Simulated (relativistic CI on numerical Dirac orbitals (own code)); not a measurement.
**Mc³⁹⁺: q coefficients and field-shift factors**

Method of calculation: Dirac-Coulomb-Breit CI, separate exchange-only KLI orbitals for each configuration, derivatives by finite differences, unscaled Slater integrals, QED left out (own radial code, finite nucleus).

CI space (outside the closed core [Kr] 4d10 4f14): 5s2.5p6.5d8, 5s2.5p6.5d7.5f, 5s2.5p5.5d9, 5s2.5p4.5d10, 5s2.5p6.5d7.6s, 5s.5p6.5d9, 5s2.5p6.5d7.6p, 5s2.5p6.5d6.6s2. Levels of other configurations are missing.

With x = (α/α₀)² − 1 an excitation energy changes as ω = ω₀ + qx; K = 2q/ω₀ is the relative enhancement. Terms are leading LS components, so labels can repeat. The field-shift factor is F = δν/δ⟨r²⟩ for the transition from the lowest level.

Lowest level 5s2.5p6.5d8 3F_4.

```csv
Level,ω₀ (cm⁻¹),q (cm⁻¹),K,F (GHz/fm²)
5s2.5p6.5d8 1D_2,22106,-819.2,-0.0741,5.8
5s2.5p6.5d8 1S_0,77288,2430,0.0629,14.4
5s2.5p6.5d8 3F_3,350468,363900,2.08,188
5s2.5p6.5d8 3P_2,376490,364800,1.94,193
5s2.5p6.5d8 3P_1,387953,364900,1.88,199
5s2.5p6.5d8 1G_4,393739,362000,1.84,196
5s2.5p6.5d8 3F_2,722195,729200,2.02,377
5s2.5p6.5d8 3P_0,788675,730800,1.85,385
5s2.5p6.5d7.5f 3G°_4,1714983,-2142,-0.0025,385
5s2.5p6.5d7.5f 3D°_3,1723269,42120,0.0489,403
5s2.5p6.5d7.5f 5G°_5,1725609,-546.4,-0.000633,389
5s2.5p6.5d7.5f 3P°_2,1730637,10780,0.0125,394
5s2.5p6.5d7.5f 3F°_2,1738747,18090,0.0208,396
5s2.5p6.5d7.5f 3H°_6,1743341,-3632,-0.00417,389
5s2.5p6.5d7.5f 3I°_7,1747697,-8102,-0.00927,387
5s2.5p6.5d7.5f 3D°_1,1751230,10950,0.0125,397
5s2.5p6.5d7.5f 3G°_4,1761470,-3085,-0.0035,392
5s2.5p6.5d7.5f 3F°_3,1769703,-990.9,-0.00112,395
5s2.5p6.5d7.5f 3P°_0,1781989,-4547,-0.0051,393
5s2.5p5.5d9 1D°_2,1790598,299800,0.335,513
5s2.5p5.5d9 3F°_4,1791161,393200,0.439,543
5s2.5p6.5d7.5f 3F°_3,1803618,26590,0.0295,399
5s2.5p5.5d9 3D°_3,1805474,189200,0.21,486
```

At this charge energies of transitions that change n are usually good to better than 1 %, and those within a shell (Δn = 0) to a few per cent. Terms inside the open d or f shell come out 10 to 20 % too wide with unscaled integrals.
